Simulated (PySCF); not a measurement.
Point-charge models of `N#CC1CCCC1` against its computed dipole.

Coordinates (PBE0-D3(BJ)/def2-TZVP, Å) and charges (e) from the PBE0/pcSseg-2 density (PySCF):

```
atom       x       y       z  Mulliken      IAO  Hirshfeld  ESP-fitted
  N1   2.940   1.240  -0.495   -0.1494  -0.2707    -0.2446     -0.4617
  C2   1.996   0.867   0.046   -0.0217  +0.1409    +0.0829     +0.2502
  C3   0.792   0.390   0.710   -0.0531  -0.1561    -0.0067     +0.0863
  C4  -0.459   1.159   0.224   -0.0511  -0.2597    -0.0676     -0.0829
  C5  -1.051   0.258  -0.850   -0.0743  -0.2666    -0.0750     -0.0319
  C6  -0.884  -1.131  -0.250   -0.0709  -0.2668    -0.0741     -0.0196
  C7   0.514  -1.105   0.374   -0.0350  -0.2679    -0.0662     -0.1067
  H8   0.944   0.535   1.782   +0.0480  +0.1756    +0.0647     +0.0492
  H9  -0.222   2.167  -0.117   +0.0623  +0.1559    +0.0518     +0.0467
 H10  -1.158   1.247   1.060   +0.0437  +0.1414    +0.0484     +0.0454
 H11  -2.086   0.508  -1.089   +0.0588  +0.1461    +0.0489     +0.0156
 H12  -0.466   0.344  -1.771   +0.0485  +0.1409    +0.0471     +0.0514
 H13  -1.641  -1.287   0.525   +0.0415  +0.1346    +0.0427     +0.0346
 H14  -0.996  -1.935  -0.979   +0.0501  +0.1473    +0.0489     +0.0151
 H15   1.259  -1.466  -0.337   +0.0560  +0.1554    +0.0489     +0.0722
 H16   0.591  -1.729   1.264   +0.0467  +0.1498    +0.0498     +0.0362
```

Form Σ q r in debye for every column and set it beside the full dipole.

The full density gives (-3.81, -1.53, 1.56) D, 4.39 D in size; dipole vectors point from the negative to the positive end.

```json
{"scheme": "Mulliken", "μx": "-2.70", "μy": "-1.13", "μz": "0.38", "size (D)": "2.95", "share of the full size (%)": "67", "angle to the full dipole (°)": "13"}
{"scheme": "IAO", "μx": "-3.01", "μy": "-1.25", "μz": "1.27", "size (D)": "3.50", "share of the full size (%)": "80", "angle to the full dipole (°)": "1"}
{"scheme": "Hirshfeld", "μx": "-2.77", "μy": "-1.12", "μz": "1.00", "size (D)": "3.15", "share of the full size (%)": "72", "angle to the full dipole (°)": "2"}
{"scheme": "ESP-fitted", "μx": "-3.79", "μy": "-1.53", "μz": "1.55", "size (D)": "4.37", "share of the full size (%)": "99", "angle to the full dipole (°)": "0"}
```

Which set comes closest?

Length of the difference vector: ESP-fitted 0.03 D, IAO 0.89 D, Hirshfeld 1.25 D, Mulliken 1.66 D. Closest: ESP-fitted. The schemes that divide the density aren't constrained to reproduce the dipole.

What is left for the Hirshfeld atoms' own dipoles?

The shares of the density sum to the whole, so what Σ q r misses lies in dipoles about the nuclei. The atomic dipoles sum to (-3.81, -1.53, 1.56) − (-2.77, -1.12, 1.00) = (-1.04, -0.41, 0.56) D, 1.25 D in size.

With the origin at the mean of the coordinates, (0.004, 0.004, 0.006) Å, which are the largest single terms, by size, of the Hirshfeld dipole along the direction of the full one?

N1 +3.71, C2 -0.80, H13 +0.42, C6 -0.38, H11 +0.29 D; all 16 atoms together +3.14 D. The single terms depend on the origin, their sum doesn't.

Give the size of the full dipole in other units.

4.39 D = 1.728 au = 0.915 e·Å = 14.65 × 10⁻³⁰ C·m.

Isolated species at its PBE0-D3(BJ)/def2-TZVP geometry (one conformer only).

The PBE0/pcSseg-2 NMR shielding run behind this (16 atoms in its input) took 70 s of wall time on one thread of Arm Neoverse V1, with a peak memory of 1.7 GiB. The host was shared with other jobs.
